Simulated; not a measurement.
Reactions of BGeH5O, SMILES `O[BH][GeH3]`.

Calculated with an electronic-structure code (gas phase, PBE0-D4/def2-TZVP geometries, no zero-point term in ΔE). CCSD(T)/CBS adds triple-zeta CCSD(T) − MP2 to the extrapolated MP2 energy (def2 sets, frozen cores). This one scheme is used for every species. Open shells (•) are unrestricted, without spin–orbit coupling. def2 core potentials past Kr. For Br, Ge, Se, Te outer-core shells are correlated without core-valence functions, which leaves a few kJ/mol of doubt a bond. Scalar relativity is left out up to krypton. One conformer a species, not always the lowest.

```
                                                      reaction  HF/CBS(def2) (kJ/mol)
                   `O[BH][GeH3]` + H₂Se → `[GeH3][SeH]` + `BO`                    -83
    `O[BH][GeH3]` + `C=C[SiH3]` → `C=[C]([SiH3])[GeH3]` + `BO`                     -4
        `O[BH][GeH3]` + `C[SiH2]O` → `C[SiH2][O][GeH3]` + `BO`                    -76
                `O[BH][GeH3]` + `[SiH3]S` → `OBS[SiH3]` + GeH₄                    -79
                          `O[BH][GeH3]` → `[BH]O`• + `[GeH3]`•                    241
                    `O[BH][GeH3]` + `SS` → `S[S][GeH3]` + `BO`                    -65
`O[BH][GeH3]` + `FB([SiH3])Br` → `OBB(F)[SiH3]` + `[GeH3][Br]`                     10
   `O[BH][GeH3]` + `F[CH2][AlH2]` → `F[CH2][AlH][GeH3]` + `BO`                    -44
     `O[BH][GeH3]` + `O=CB[TeH]` → `O=C[BH][GeH3]` + `OB[TeH]`                     28
                          `O[BH][GeH3]` + `BS` → `OBBS` + GeH₄                      4
```

Question: Give the CCSD(T)/CBS values in the same order. (Estimate.)

Answer: The calculation gave: -66, -5, -47, -81, 354, -56, 39, -44, 23, 11 kJ/mol.

Largest T1 diagnostic: 0.018, for `O=C[BH][GeH3]`.

Wall times of runs on species here (3 to 12 atoms): PBE0-D4/def2-TZVP relaxation (25 runs), 2.5 s to 5.3 min each; PBE0-D4/def2-TZVP vibrational analysis (22 runs), 4.5 s to 3.4 min each. They ran on 2 to 4 threads of various AMD EPYC, Arm Neoverse and Intel Xeon processors (where recorded). Some hosts were shared, and the program was a development build.
